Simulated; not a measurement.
## Relative stability

Two relaxed structures of CH3OSSi (charge +1), singlet (PBE0-D4/def2-TZVP; forces vanish, vibrations not checked).

A:

Si1  (-1.376, 0.059, 0.156)
C2  (0.305, 0.967, 0.400)
O3  (1.279, 0.129, -0.272)
S4  (0.443, -1.158, -0.786)
H5  (0.559, 1.019, 1.471)
H6  (0.374, 1.987, 0.007)
H7  (0.507, -1.983, 0.301)
(Å)

B:

```csv
atom,x (Å),y (Å),z (Å)
Si1,1.2025,-0.5434,0.6399
C2,-0.1430,0.7696,0.2345
O3,-1.2687,0.7799,0.8271
S4,0.6572,-1.7456,-0.9715
H5,-1.8064,1.5819,0.6872
H6,0.1095,1.6650,-0.3516
H7,1.6203,-2.6603,-0.7336
```

Computed with an electronic-structure code (basis: def2-TZVPP); correlated methods freeze the cores. B3LYP uses VWN-RPA correlation.

(1) Which structure is lower at CCSD(T), and by how much? (An estimate is asked for; the value comes from the calculation.)

T1 diagnostic: at most 0.023. The restricted Hartree–Fock reference is unstable towards an unrestricted one at one or more of these structures.

Results:

(1) The calculation gives: B, by 31.21 kcal/mol (electronic energy, against the other). By their contacts, A is CH₃OSSi ([CH2]1[O][SH][Si]1), total charge +1 and B is CH₃OSSi ([OH][CH][Si][SH]), total charge +1.

All methods give the same order:

```csv
method,E(B) − E(A) (kcal/mol)
PBE-D4,-32.13
r2SCAN-D4,-34.35
PBE0-D4,-30.79
B3LYP-D4,-32.92
wB97M-V,-29.36
HF,-36.04
MP2,-29.97
CCSD,-30.73
CCSD(T),-31.21
```

Labels in which every atom is bracketed show which atoms are joined, not bond orders.

For scale, one of the runs: CCSD(T)/def2-TZVPP, 188 basis functions, launched by `dft run in.yaml --threads 2 --pin off --events-out ev --progress --plain --max-ram 4352MiB`. The run took 34 s on 2 CPU threads of an AMD EPYC 7R13 (shared host), with 1.9 GiB of host memory at its peak.
